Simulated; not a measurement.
cis-[V(NH3)2(ox)2]- (C₄H₆N₂O₈V⁻), relaxed as a triplet with UKS PBE-D4/def2-SVP, starting from the GFN2-xTB geometry. Force threshold 0.03 eV/Å.

The highest occupied level of the charge -1 triplet lies above zero (up to 0.09 eV). By energy differences its removal costs 4.35 eV (vertical, to the charge 0 doublet, at PBE-QIDH/def2-TZVP), and other spins of that charge weren't run. The relaxation made no stability test and no search for a lower SCF solution.

Start:

```csv
atom,x (Å),y (Å),z (Å)
V1,-0.114,0.016,0.231
N2,-0.637,-1.037,-1.717
H3,-0.348,-0.624,-2.599
H4,-1.647,-0.957,-1.629
H5,-0.384,-2.021,-1.692
N6,1.808,0.872,-0.639
H7,2.339,0.894,0.228
H8,1.682,1.824,-0.971
H9,2.318,0.327,-1.326
O10,-1.533,-1.071,0.815
C11,-1.320,-2.311,0.974
O12,-2.129,-3.216,1.074
C13,0.250,-2.571,0.984
O14,0.728,-3.673,1.189
O15,0.837,-1.483,0.718
O16,-0.993,1.505,-0.401
C17,-0.787,2.647,0.103
O18,-1.178,3.737,-0.278
C19,0.154,2.474,1.374
O20,0.613,3.429,1.977
O21,0.342,1.239,1.586
```

Question: Estimate the energy that the relaxation releases and the steps that it takes.

Answer: 89.4 kJ/mol, in 19 steps; 74 s on 2 threads of AMD EPYC 7R13 on a shared host and a share (18 GiB) of an NVIDIA H100 80GB HBM3. No frequencies were taken in this run, so the end may be a saddle point.

Question: Does the start keep its bonding?

Answer: By distances, no bond broke or formed. The bond that changes most is V1–O15, from 1.84 to 2.00 Å (atoms count from 1). A close non-bonded pair moves further: H3–O16, from 3.13 to 2.18 Å.

Question: Predict the relaxed structure.

Answer: 
```xyz
21

V    -0.065    0.010    0.129
N    -0.650   -0.678   -1.868
H    -1.054    0.197   -2.237
H    -1.424   -1.332   -1.682
H    -0.020   -1.101   -2.560
N     1.913    0.498   -0.676
H     2.271    1.212   -0.026
H     2.106    0.801   -1.638
H     2.401   -0.389   -0.474
O    -1.522   -1.147    0.678
C    -1.235   -2.346    1.170
O    -2.044   -3.140    1.623
C     0.309   -2.659    1.080
O     0.769   -3.748    1.399
O     0.982   -1.625    0.624
O    -0.998    1.629   -0.590
C    -0.896    2.743    0.102
O    -1.368    3.833   -0.195
C    -0.049    2.528    1.416
O     0.127    3.413    2.238
O     0.447    1.300    1.485
```
Bond lengths: 8 × C–O 1.22 to 1.33 Å; 4 × O–V 1.94 to 2.00 Å; 2 × N–V 2.19 Å; 2 × C–C 1.58 Å; 6 × H–N 1.03 Å.
